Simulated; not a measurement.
No91.75+, 10.25 electrons, occupied as [He] 2s2 2p(1/2: 2, 3/2: 3.25) 3s1 (fractional occupations, a model configuration).

All-electron calculation, Dirac Kohn-Sham, BLYP, spin-unpolarised, spherical densities, finite nucleus; Fermi nuclear charge, rms radius 5.9 fm (estimated from 0.836 A^(1/3) + 0.57 fm). Program: a radial shooting solver on a logarithmic mesh with Libxc functionals.

Energy parts (eV):
| part | energy |
|---|---|
| total | -625568.07 |
| kinetic | 893348.98 |
| electron-nucleus | -1546345.56 |
| Hartree | 33318.05 |
| exchange-correlation | -5889.54 |

Orbitals (lengths in bohr, moments of r in powers of bohr; <r^-3> diverges for s and p1/2; r(90%) holds 90 % of the orbital's charge):
orbital,occ.,eigenvalue (eV),<r^-3>,<r^2>,<r>,r(90%)
1s1/2,2,-160161.7,-,0.0001925,0.01161,0.0218
2s1/2,2,-39042.12,-,0.002705,0.04715,0.0752
2p1/2,2,-38357.70,-,0.001800,0.03741,0.0642
2p3/2,3.25,-31634.27,54050,0.002877,0.04865,0.0789
3s1/2,1,-15991.12,-,0.01556,0.1161,0.171

The highest occupied level is 3s1/2 at -15991.1 eV. The density falls to 0.001 e/bohr^3 at r = 0.35 bohr. Summed over all electrons, <r^2> = 0.03431 bohr^2, which gives a Langevin (diamagnetic) susceptibility term of -0.0272 x 10^-6 cm^3/mol. The electron density at the nucleus is 1.406e+07 e/bohr^3.

Cost: the run behind this needed 0.04 s on one thread (processor not recorded).
